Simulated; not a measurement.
# Energy profile

The step: CH₅N ([CH3][NH2]) + BH₂F ([BH2][F]) → CH₆BN ([BH2][NH][CH3]) + HF; bonds formed: F2–H5; dative contacts that become bonds: B1–N6; bonds broken: B1–F2, H5–N6 (atoms numbered as in the saddle structure below).

B1  (-0.334, -0.033, -1.229)
F2  (-1.771, -1.003, -0.624)
H3  (0.426, -0.885, -1.579)
H4  (-0.844, 0.713, -2.008)
H5  (-1.306, -0.401, 0.137)
N6  (-0.201, 0.451, 0.182)
C7  (0.906, 0.028, 1.030)
H8  (-0.460, 1.415, 0.336)
H9  (1.079, -1.038, 0.882)
H10  (1.832, 0.558, 0.789)
H11  (0.673, 0.196, 2.084)
(Å)

Electronic energies by CCSD(T) at an estimated basis limit (MP2 extrapolated from triple and quadruple zeta, plus CCSD(T) − MP2 in triple zeta), on PBE0-D4/def2-TZVP structures; CH7BFN, singlet; no counterpoise correction. Program: an electronic-structure code. Basis: def2-TZVPP and def2-QZVPP. Cores are frozen in the correlated methods. Extrapolation: Hartree–Fock as exp(−7.88 √X), correlation as X^−2.97.

(1) Give the profile in kJ/mol, counted from the separated reactants. (An estimate is asked for; the value comes from the calculation.)

No T1 diagnostic of these runs exceeds 0.014.

## Answers

(1) By the calculation:
```
                                                                                                                             point  kJ/mol
separated: BH2F (linked as [BH2][F]; B1, F2, H3, H4; singlet) + CH5N (linked as [CH3][NH2]; H5, N6, C7, H8, H9, H10, H11; singlet)     0.0
                                                                                                                   start structure  -115.5
                                                                                                                            saddle    36.2
                                                                                                                     end structure   -38.2
                 separated: CH6BN (linked as [BH2][NH][CH3]; B1, H3, H4, N6, C7, H8, H9, H10, H11; singlet) + HF (F2, H5; singlet)   -17.7
```

The step is the kind of exchange with an N–H group that builds nitride films in atomic layer and chemical vapour deposition.

For scale, one of the runs: CCSD(T)/def2-TZVPP, 222 basis functions, launched by `dft run in.yaml --threads 4 --pin off --events-out ev --progress --plain --max-ram 9574MiB`. The run took 69 s on 4 CPU threads of an Arm Neoverse V1 (shared host), with 3.7 GiB of host memory at its peak.
